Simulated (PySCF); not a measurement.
Ga(NMe3)2H3, C6H21GaN2.
Bonds: Ga1–N2, Ga1–N15, N2–C3, N2–C4, N2–C5, N15–C16, N15–C17, N15–C18. Hydrogens: H28, H29, H30 on Ga1; H6, H7, H8 on C3; H9, H10, H11 on C4; H12, H13, H14 on C5; H19, H20, H21 on C16; H22, H23, H24 on C17; H25, H26, H27 on C18.

Computed with PySCF, PBE0-D3(BJ)/def2-SVP geometry optimisation, gas phase.

Problem. How far are the bound atoms from Ga1?

Solution. 5 atoms: H30 1.596 Å, H29 1.597 Å, H28 1.597 Å, N2 2.328 Å, N15 2.329 Å. The nearest atom not counted as bound is C3, at 3.09 Å (others tie with it).

Problem. List the angles at Ga1.

Solution. 
| angle | degrees | distance of the outer atoms (Å) |
| --- | --- | --- |
| N2–Ga1–N15 | 179.6 | 4.66 |
| H28–Ga1–H30 | 120.2 | 2.77 |
| H28–Ga1–H29 | 120.1 | 2.77 |
| H29–Ga1–H30 | 119.8 | 2.76 |
| N2–Ga1–H30 | 90.2 | 2.83 |
| N15–Ga1–H30 | 90.2 | 2.83 |
| N2–Ga1–H29 | 90.0 | 2.82 |
| N15–Ga1–H29 | 90.0 | 2.82 |
| N2–Ga1–H28 | 89.9 | 2.82 |
| N15–Ga1–H28 | 89.8 | 2.82 |

Problem. What is the shape at Ga1?

Solution. Trigonal bipyramidal: τ5 = (β − α)/60° = 0.99 from the two widest angles, 179.6° and 120.2° (0 for a square pyramid, 1 for a trigonal bipyramid).

Problem. What are the other bond lengths?

Solution. N2–C3 and 5 like bonds 1.453 Å. (A selection.)

Problem. Give some angles away from the centre.

Solution. Ga1–N2–C3 107.3°, C3–N2–C4 111.4°.

Point group: near D3h, missed by 0.21 Å at most; the miss may be what the optimiser left on a soft mode (D3 holds within 0.08 Å). Charge 0, singlet. Stationary, but not proved a minimum.

On 2 threads of an Intel Xeon 6975P-C, shared host with 192 logical CPUs at a one-minute load of 90, this took 2.4 min wall, 5.9 min CPU and 1.6 GiB of memory at its peak. These figures are those of the optimisation.
